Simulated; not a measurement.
Values are calculated unless marked as measured or tabulated.
Lr50+, configuration [Kr] 4d10 4f7. Code: a radial shooting solver on a logarithmic mesh with Libxc functionals. Model: Dirac Kohn-Sham, relativistic LDA (MacDonald-Vosko exchange, VWN5 correlation), spin-unpolarised, spherical densities, finite nucleus; open shells fill j = l - 1/2 first; Fermi nuclear charge, rms radius 5.95 fm (estimated from 0.836 A^(1/3) + 0.57 fm). Some entries of the table are withheld. Estimate them.

| orbital | occ. | eigenvalue (hartree) | <1/r> (bohr^-1) | <r> (bohr) |
|---|---|---|---|---|
| 1s1/2 | 2 | -5668.563 | 151.5 | 0.01150 |
| 2s1/2 | 2 | -1175.334 | 39.45 | 0.04729 |
| 2p1/2 | 2 | -1142.697 | (1) | 0.03756 |
| 2p3/2 | 4 | -896.0069 | (2) | 0.04932 |
| 3s1/2 | 2 | -367.5214 | 14.20 | 0.1234 |
| 3p1/2 | 2 | -352.3068 | 14.14 | 0.1150 |
| 3p3/2 | 4 | -293.1341 | 10.51 | 0.1355 |
| 3d3/2 | 4 | -269.5838 | 10.41 | 0.1160 |
| 3d5/2 | 6 | -258.3680 | 9.775 | 0.1218 |
| 4s1/2 | 2 | -153.4954 | 6.346 | 0.2577 |
| 4p1/2 | 2 | -146.3890 | 6.260 | (3) |
| 4p3/2 | 4 | -128.4296 | 5.015 | (4) |
| 4d3/2 | 4 | (5) | 4.880 | 0.2760 |
| 4d5/2 | 6 | (6) | 4.656 | 0.2851 |
| 4f5/2 | 6 | -100.2628 | 4.468 | 0.2591 |
| 4f7/2 | 1 | -99.23927 | 4.385 | 0.2632 |

Answer. 
(1) 2p1/2 <1/r> (bohr^-1): 39.54
(2) 2p3/2 <1/r> (bohr^-1): 25.93
(3) 4p1/2 <r> (bohr): 0.2531
(4) 4p3/2 <r> (bohr): 0.2871
(5) 4d3/2 eigenvalue (hartree): -117.4323
(6) 4d5/2 eigenvalue (hartree): -114.1074

Time and hardware: the calculation behind this needed 0.1 s (wall time) on one thread (processor not recorded).
